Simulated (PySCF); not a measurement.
B(H)(F)2(HOMe) (CH5BF2O), SMILES CO.FBF (of its parts, which are bonded in the computed structure), neutral, multiplicity 1. Atoms are numbered in the order given.

```xyz
10

B      0.6478    -0.5022     0.4616
H      1.8044    -0.8313     0.2720
F      0.4343     0.4676     1.3969
F     -0.3060    -1.4649     0.4395
C     -0.9772     0.9226    -1.1013
O      0.3209     0.3313    -1.0002
H     -1.1120     1.7015    -0.3378
H     -1.6900     0.1101    -0.9234
H     -1.1155     1.3282    -2.1123
H      1.0148     0.9924    -1.1242
```
Charge 0, spin multiplicity 1.

Coordinates come from a PBE0-D3(BJ)/def2-SVP optimisation. The structure was generated by enumeration; whether it is a known compound was not checked.

Calculation: PBE/pcSseg-1 (PySCF).

GIAO shieldings, no solvent; atoms listed in one row are averaged. δ = σ(ref) − σ: ¹¹B against BF3 (σ = 83.9 ppm); ¹H against TMS (σ = 31.49 ppm); ¹⁹F against CFCl3 (σ = 133.6 ppm); ¹³C against TMS (σ = 182.0 ppm); ¹⁷O against H2O (σ = 334.3 ppm), references at their B3LYP-D3(BJ)/def2-TZVP geometries, non-relativistic.

Task: Estimate the chemical shifts. (An estimate is asked for; the answer gives what the named calculation found.)

Result: 
| nucleus | atoms | count | δ (ppm) |
|---|---|---|---|
| ¹¹B | B1 | 1 | -7.1 |
| ¹H | H7, H8, H9 | 3 | 4.03 |
| ¹H | H2 | 1 | 3.90 |
| ¹H | H10 | 1 | 1.77 |
| ¹⁹F | F3 | 1 | -175.9 |
| ¹⁹F | F4 | 1 | -183.5 |
| ¹³C | C5 | 1 | 50.8 |
| ¹⁷O | O6 | 1 | 69.7 |
